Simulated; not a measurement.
C5H16GaN (SMILES CN(C)C.[CH3][GaH][CH3]), singlet, at a GFN2-xTB geometry (such geometries of metal compounds can be far from the true shape), atoms displaced at random by about 0.03 Å a coordinate; PBE0/STO-3G, gradient run with an electronic-structure code.

The input:
Input:
```yaml
crystal:
  periodic: [false, false, false]
  atoms:
    - {symbol: Ga, position_ang: [0.35384980, 0.85003914, 0.24910634]}
    - {symbol: H, position_ang: [1.80675262, 0.86965817, -0.38198568]}
    - {symbol: C, position_ang: [0.22012616, 0.74982939, 2.25051187]}
    - {symbol: H, position_ang: [0.47251337, 1.68677411, 2.67256599]}
    - {symbol: H, position_ang: [0.97219492, -0.04528956, 2.75643626]}
    - {symbol: H, position_ang: [-0.78393038, 0.42087015, 2.57407894]}
    - {symbol: C, position_ang: [-1.04168822, 2.06938742, -0.70835525]}
    - {symbol: H, position_ang: [-0.81699548, 3.08502331, -0.45827768]}
    - {symbol: H, position_ang: [-2.03517791, 1.76778203, -0.38870080]}
    - {symbol: H, position_ang: [-0.94910211, 1.96575925, -1.78928797]}
    - {symbol: C, position_ang: [0.10559887, -1.18505998, -1.94883628]}
    - {symbol: N, position_ang: [-0.05667456, -1.19192212, -0.46996053]}
    - {symbol: C, position_ang: [-1.37875395, -1.57348032, -0.07932778]}
    - {symbol: C, position_ang: [0.92137771, -2.06415477, 0.04588825]}
    - {symbol: H, position_ang: [-0.03837872, -2.17321537, -2.38152858]}
    - {symbol: H, position_ang: [1.00229350, -0.80628006, -2.23153505]}
    - {symbol: H, position_ang: [-0.73011853, -0.56436856, -2.34110430]}
    - {symbol: H, position_ang: [-1.50797650, -1.49773681, 0.96946672]}
    - {symbol: H, position_ang: [-1.64993733, -2.60434035, -0.46145491]}
    - {symbol: H, position_ang: [-2.13269649, -0.94249712, -0.46831878]}
    - {symbol: H, position_ang: [0.77523099, -3.12150556, -0.34298387]}
    - {symbol: H, position_ang: [1.94225885, -1.69238662, -0.07235865]}
    - {symbol: H, position_ang: [0.82391953, -2.04617336, 1.13959176]}
basis:
  gaussian:
    orbitals: STO-3G
hamiltonian:
  xc: pbe0
output: {forces: true}
```

What the program printed (banner, timings and long lists left out):

```
Functional definition: PBE0
834 factors; integrals over basis functions are off by at most 6.8e-5 eV
mean field evaluation 1: about -57630.4602 eV, gradient 5.1e2 eV
mean field evaluation 2: about -58147.8067 eV, gradient 1.6e2 eV
mean field evaluation 4: about -57918.9867 eV, gradient 1.9e2 eV
mean field evaluation 8: about -58589.2735 eV, gradient 5.3e1 eV
mean field evaluation 16: about -58600.5503 eV, gradient 9.3e-2 eV
mean field -58600.55030592 eV, -2153.5305028631 hartree, gradient 6.8e-5 eV, S^2 0.000000; 0 other end points of the search recorded, 0 dependent functions left out
the calculation of the forces begins
reference -58600.55033043 eV, -2153.5305037637 hartree; 42, 42 occupied and 22, 22 virtual orbitals, 834 factors
Total energy: -58600.55033043 eV, -2153.5305037637 hartree
Atom 0 at     0.353850     0.850039     0.249106 Å, force     1.088418     1.323911     0.267512 eV/Å
Atom 1 at     1.806753     0.869658    -0.381986 Å, force    -2.931742    -0.450655     0.997806 eV/Å
Atom 2 at     0.220126     0.749829     2.250512 Å, force     1.529315    -4.497071    -2.307061 eV/Å
Atom 3 at     0.472513     1.686774     2.672566 Å, force     0.093415     1.505494     0.742063 eV/Å
Atom 4 at     0.972195    -0.045290     2.756436 Å, force    -1.946592     2.174268    -1.468155 eV/Å
Atom 5 at    -0.783930     0.420870     2.574079 Å, force     0.257363     0.474896     0.186668 eV/Å
Atom 6 at    -1.041688     2.069387    -0.708355 Å, force     2.434341    -3.534846     0.967559 eV/Å
Atom 7 at    -0.816995     3.085023    -0.458278 Å, force    -0.103827     0.959895     0.403832 eV/Å
Atom 8 at    -2.035178     1.767782    -0.388701 Å, force    -0.456524     0.428322    -0.077678 eV/Å
Atom 9 at    -0.949102     1.965759    -1.789288 Å, force    -0.234346     0.030430    -0.243377 eV/Å
Atom 10 at     0.105599    -1.185060    -1.948836 Å, force    -5.463018    -0.540686    -0.231835 eV/Å
Atom 11 at    -0.056675    -1.191922    -0.469961 Å, force     0.976138     5.351504    -1.532735 eV/Å
Atom 12 at    -1.378754    -1.573480    -0.079328 Å, force    -2.489873    -3.116818    -0.761124 eV/Å
Atom 13 at     0.921378    -2.064155     0.045888 Å, force     2.428170    -3.632062     2.874120 eV/Å
Atom 14 at    -0.038379    -2.173215    -2.381529 Å, force     0.104228    -0.759565     0.038836 eV/Å
Atom 15 at     1.002293    -0.806280    -2.231535 Å, force     3.931076     1.746221    -0.959483 eV/Å
Atom 16 at    -0.730119    -0.564369    -2.341104 Å, force     0.680064    -0.037419    -0.054067 eV/Å
Atom 17 at    -1.507977    -1.497737     0.969467 Å, force     0.211512    -0.335605     1.919208 eV/Å
Atom 18 at    -1.649937    -2.604340    -0.461455 Å, force     0.479095     0.742915     0.704467 eV/Å
Atom 19 at    -2.132696    -0.942497    -0.468319 Å, force    -0.944209     1.570361    -1.155096 eV/Å
Atom 20 at     0.775231    -3.121506    -0.342984 Å, force     0.465698     1.102465     0.442434 eV/Å
Atom 21 at     1.942259    -1.692387    -0.072359 Å, force     0.183771     0.036371    -0.965561 eV/Å
Atom 22 at     0.823920    -2.046173     1.139592 Å, force    -0.292475    -0.542325     0.211664 eV/Å
Dipole moment:    -0.249026    -1.109120    -0.428612 e Å
```
